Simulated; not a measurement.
Reactions of `O[SiH](O)S[SiH3]`.

Computed with an electronic-structure code on PBE0-D4/def2-TZVP structures; ΔE is electronic, products minus reactants. CBS: MP2 limit from def2 TZ/QZ plus the TZ coupled-cluster correction, frozen cores. This one scheme is used for every species, atoms too. DFT in def2-TZVPP. No spin–orbit coupling; open shells (•) take unrestricted orbitals. Spin–orbit coupling would lower the free atoms: a little for O, S, Si. For Ge, Se outer-core shells are correlated without core-valence functions, so the limit isn't a true one: a few kJ/mol of doubt a bond, and 10 to 20 or more in all where bonds break to atoms. Scalar relativity is left out up to krypton. One conformer a species, not always the lowest.

```csv
reaction,CCSD(T)/CBS(def2) (eV)
`O[SiH](O)S[SiH3]` + H• → `O[SiH](O)S[SiH2]`• + H₂,?
`O[SiH](O)S[SiH3]` + `[OH][GeH3]` → `O[SiH](O)[O][GeH3]` + `[SiH3]S`,-0.66
`O[SiH](O)S[SiH3]` → `O[SiH2][SiH](O)S`,1.01
`O[SiH](O)S[SiH3]` + NH₃ → `N[SiH](O)S[SiH3]` + H₂O,?
`O[SiH](O)S[SiH3]` + `[OH][GeH2][O][SiH3]` → `[SiH3][O][GeH2][O][SiH3]` + `O[SiH](O)S`,-0.37
`O[SiH](O)S[SiH3]` → 6 H• + 2 O• + S• + 2 Si•,39.98
`O[SiH](O)S[SiH3]` + `C=NC=N` → `C=N/C=N/[SiH3]` + `O[SiH](O)S`,0.28
`O[SiH](O)S[SiH3]` → `O[Si]O` + `[SiH3]S`,?
`O[SiH](O)S[SiH3]` + `[SiH3]C[SeH]` → `[SiH3]C[Se][SiH3]` + `O[SiH](O)S`,0.05
`O[SiH](O)S[SiH3]` → H• + `O[SiH](O)S[SiH2]`•,4.14
```

Fill in the missing values. (Estimate.)

The program gave: `O[SiH](O)S[SiH3]` + H• → `O[SiH](O)S[SiH2]`• + H₂: -0.64 eV; `O[SiH](O)S[SiH3]` + NH₃ → `N[SiH](O)S[SiH3]` + H₂O: +0.44 eV; `O[SiH](O)S[SiH3]` → `O[Si]O` + `[SiH3]S`: +2.14 eV.

Largest T1 diagnostic: 0.015, for `O[Si]O`.

Wall-clock times of runs on species here (2 to 13 atoms): PBE0-D4/def2-TZVPP single point (18 runs), 0.05 to 17 s each on 2 to 8 threads; CCSD(T)/def2-TZVPP single point (18 runs), 0.1 s to 3.7 min each on 2 to 8 threads, plus one NVIDIA H100 GPU for 2 of the runs. They ran on various AMD EPYC, Arm Neoverse and Intel Xeon processors (where recorded). Some hosts and some GPUs were shared with other jobs. The program was a development build.
